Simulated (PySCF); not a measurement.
## Correlation energy of Ac⁺ (actinium, charge +1)

[Rn] 6d1 7s1, high-spin 3D determinant (an excited configuration). All numbers are calculated (PySCF 2.14, the spin-free X2C one-electron Hamiltonian (Gaussian nucleus), in ANO-RCC-VTZP (9s8p6d4f2g1h, 120 functions)). Frozen: [Xe] 4f14 5d10; 10 electrons correlated.

| level | correlation energy (mhartree) |
| --- | --- |
| CCSD | -216.88 |
| (T) | -7.72 |
| CCSD(T) | -224.60 |

Diagnostics: T1 = 0.014, D1 = 0.0554, largest double amplitude 0.038.

Spin-orbit coupling, absent here, splits the open shell strongly.

Cost of the coupled-cluster step: of the order of 40 core-seconds, for 10 correlated electrons.
